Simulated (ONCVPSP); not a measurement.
**Es (Z = 99): ONCV pseudisation with LDA (Perdew-Wang 92), scalar-relativistic reference atom.**

ONCVPSP 4.0.1 input, shortened (lines: element, Z, core and valence counts, functional; n l f; lmax; l rc ep ncon nbas qcut; lloc lpopt rc5 dvloc0; l nproj debl; icmod fcfact rcfact), LDA (Perdew-Wang 92), scalar-relativistic:

```
  Es 99.00   13    5  -001012      upf
    1    0    2.00
    2    0    2.00
    2    1    6.00
    3    0    2.00
    3    1    6.00
    3    2   10.00
    4    0    2.00
    4    1    6.00
    4    2   10.00
    4    3   14.00
    5    0    2.00
    5    1    6.00
    5    2   10.00
    5    3   10.00
    6    0    2.00
    6    1    6.00
    6    2    1.00
    7    0    2.00
    3
    0    2.10    0.00    4    9    7.10
    1    2.35    0.00    3    7    6.40
    2    4.00    0.00    5    9    3.10
    3    1.60    0.00    3    8   11.40
    4    5    1.40    6.00
    0    2    0.30
    1    2    2.70
    2    2    2.60
    3    2    3.40
    0    0.00    0.00
```

All-electron outer shells of the reference configuration (LDA (PZ), scalar-relativistic, ld1.x):

```tsv
shell	level (eV)	outermost node (bohr)	outermost maximum (bohr)
5d	-136.90	0.38	0.69
6s	-62.44	0.67	1.15
6p	-27.83	0.77	1.41
5f	-9.14	0.38	0.84
7s	-4.97	1.51	3.06
6d	-1.89	0.92	2.18
```

Calculated quality:

```
Cutoffs needed           : 49 Ha and 55 Ha (the cutoffs (Ha) at which the residual kinetic energy of the hardest occupied pseudo-wave falls to 1 and 0.1 mHa per electron)
Ghost test               : no bound ghost flagged; GHOST(+) flagged for s at 149.7 eV
Largest excitation error : -118 meV (all-electron minus pseudo) for 5f11 6s2 6p6 6d0 7s2, out of 4 test configurations
```

Generation and tests took about 5.9 s on one core of a shared server CPU.
